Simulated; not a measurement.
All-electron atom: Rf3+ in [Xe] 4f14 5d10 5f14 6s1.5 6p6 7s1 6d0.5 (fractional occupations, a model configuration). All-electron calculation, Dirac Kohn-Sham, BLYP, spin-unpolarised, spherical densities, finite nucleus; open shells are shared between the two j in proportion to 2j + 1; Fermi nuclear charge, rms radius 5.95 fm (estimated from 0.836 A^(1/3) + 0.57 fm). Program: a radial shooting solver on a logarithmic mesh with Libxc functionals.

Spin-orbit splittings of the eigenvalues, e(l+1/2) - e(l-1/2), with zeta = 2 splitting/(2l+1) and mean radii in bohr:

shell  occ.  splitting (eV)  zeta (eV)  <r> j=l-1/2  <r> j=l+1/2
2p        6            7193       4795      0.03662      0.04863
3p        6            1709       1140       0.1130       0.1344
3d       10           317.6      127.0       0.1150       0.1211
4p        6           472.1      314.7       0.2575       0.2977
4d       10           81.68      32.67       0.2904       0.3016
4f       14           23.21      6.631       0.2826       0.2879
5p        6           126.6      84.43       0.5389       0.6222
5d       10           18.50      7.399       0.6729       0.7004
5f       14           3.035     0.8670       0.9168       0.9437
6p        6           21.29      14.19        1.246        1.495
6d      0.5           1.566     0.6262        2.040        2.144
7p        0           3.324      2.216        3.084        3.550

The calculation behind this took 0.22 s on one thread (processor not recorded).
